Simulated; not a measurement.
Ge V, 28 electrons, occupied as [Ar] 3d10. Calculated with a radial shooting solver on a logarithmic mesh with Libxc functionals: Dirac Kohn-Sham, BLYP, spin-unpolarised, spherical densities, finite nucleus; Fermi nuclear charge, rms radius 4.0742 fm.

Normalised radial functions P(r) = r R(r) (large component), r in bohr:

```
   r/bohr * 3s1/2 (the largest magnitude, 1.41, reaches the edge; | marks zero)
 0.001773                             | *
 0.002236                             | *
 0.002842                             | *
 0.003585                             |  *
 0.004557                             |   *
 0.005747                             |   *
 0.007306                             |    *
 0.009213                             |     *
  0.01171                             |      *
  0.01477                             |       *
  0.01878                             |       *
  0.02387                             |       *
   0.0301                             |       *
  0.03827                             |     *
  0.04826                             |   *
  0.06135                             *
  0.07737                        *    |
  0.09836                   *         |
    0.124               *             |
   0.1577               *             |
   0.1989                   *         |
   0.2528                            *|
   0.3188                             |          *
   0.4053                             |                     *
   0.5111                             |                          *
   0.6498                             |                        *
   0.8195                             |                  *
    1.042                             |          *
    1.314                             |    *
     1.67                             | *
    2.106                             *
    2.677                             *
```

3s1/2: eigenvalue -217.33 eV, 2 radial nodes at r = 0.0608, 0.257 bohr, <r> = 0.624 bohr, 90 % of the charge inside 0.933 bohr.

The calculation behind this took 0.1 s (wall time) on one thread (processor not recorded).
